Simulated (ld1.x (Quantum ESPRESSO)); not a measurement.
Varying the TM potential for Np

Base potential:

* Element: Np
* Generator: ld1.x (Quantum ESPRESSO) 7.5
* Type: norm-conserving Troullier–Martins (Kleinman–Bylander form)
* Functional: LDA (PZ)
* Relativity: scalar-relativistic
* Frozen core: [Rn]
* Valence charge: 7
* Reference configuration: 5f4 6d1 7s1.75 7p0.25
* Partial waves: 7p (bound): rc 4.20 bohr; 6d (bound): rc 3.00 bohr; 5f (bound): rc 1.25 bohr; 7s (bound): rc 2.45 bohr
* Local potential: the s channel
* Core correction: none

All-electron outer shells of the reference configuration (LDA (PZ), scalar-relativistic, ld1.x):

```tsv
shell	level (eV)	outermost node (bohr)	outermost maximum (bohr)
6s	-50.56	0.76	1.31
6p	-24.50	0.87	1.58
5f	-4.78	0.43	1.02
7s	-4.72	1.71	3.38
6d	-2.72	1.05	2.35
7p	-1.41	2.17	4.85
```

Cutoffs, loose and tight: the cutoffs (Ry, on a coarse ladder) from which the occupation-weighted sum of valence levels, in a spherical-Bessel basis at the reference potential, stays within 10 and 1 mRy of its value at 400 Ry. They do not see the model core or the augmentation charge, which bear on the density cutoff. Test errors are all-electron minus pseudo excitation energies from the reference, over the configurations 5f4 6d1 7s2 7p0; 5f4 6d1 7s1 7p0; 5f4 6d1 7s0 7p0; 5f4 6d1 7s0 7p2; 5f4 6d0 7s2 7p1; 5f4 6d1 7s0 7p1; 5f3 6d2 7s1 7p0 (two spin-polarised tests are not counted in the largest error). A dash means not determined; rows that change the core or the reference have their own tests. The largest error is taken over the tests solved by every variant that gives reliable tests at all: 5f4 6d1 7s0 7p0; 5f4 6d1 7s0 7p1; 5f4 6d1 7s0 7p2; 5f4 6d1 7s1 7p0; 5f4 6d1 7s2 7p0.

A true bound ghost makes a file unfit for plane-wave use even where its test errors are small: the radial tests pick states by their node count and pass the ghost by. Where a test does run into it, the solver fails or the error is huge.

```csv
change,outcome,"cutoff, loose","cutoff, tight",bound ghosts,largest test error (meV)
base,generated,140 Ry,160 Ry,none,+97
functional PBE,failed: run_pseudo: Errors in PS-KS equation,–,–,–,–
wave 5f (bound): rc 1.25 bohr becomes 5f (bound): rc 1.74 bohr,generated,100 Ry,110 Ry,none,+100
wave 7s (bound): rc 2.45 bohr becomes 7s (bound): rc 2.16 bohr,generated,140 Ry,160 Ry,s (extra level of the local part),+139
reference 5f4 6d1 7s1 7p1,generated,140 Ry,160 Ry,none,-953 over the solved tests; 1 of 9 tests not solved or not reliable
wave 6d (bound): rc 3.00 bohr becomes 6d (bound): rc 2.06 bohr,generated,140 Ry,160 Ry,none,+97
wave 7p (bound): rc 4.20 bohr becomes 7p (bound): rc 3.42 bohr,generated,140 Ry,160 Ry,p,+94
```

Timing: 7 timed runs behind this (1 unconverged or failed) lasted 0.48 to 3.6 s of wall time each (median 2.4 s), on one thread (processor not recorded).
